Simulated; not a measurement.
The input:
Input:
```yaml
crystal:
  periodic: [false, false, false]
  atoms:
    - {symbol: O, position_ang: [-1.06017647, -0.42035133, -0.00039719]}
    - {symbol: C, position_ang: [0.00193940, 0.63730099, -0.02155352]}
    - {symbol: O, position_ang: [1.13549551, 0.10277181, 0.01219052]}
    - {symbol: H, position_ang: [-0.61418871, -1.28316976, 0.03497448]}
basis:
  gaussian:
    orbitals: aug-cc-pVDZ
    fitting: {mean_field: cc-pVTZ-JKFIT, correlation: cc-pVTZ-RIFIT}
total_charge: -1
magnetization: {spin_polarized: false}
correlation: {method: ccsd}
```

### Question
What does this run give for the total energy, coupled-cluster correlation energy (without the perturbative part), T1 diagnostic, number of basis functions, MP2 correlation energy?

### Answer

| Quantity | Result |
|---|---|
| total energy | -188.720588 Ha |
| coupled-cluster correlation energy (without the perturbative part) | -0.5532 Eh |
| T1 diagnostic | 0.025 |
| number of basis functions | 78 |
| MP2 correlation energy | -0.5462 Eh |

The anion is HOCO⁻, with its hydrogen on oxygen, not the more stable isomer formate. The geometry is held as given, and the three core orbitals are not correlated.
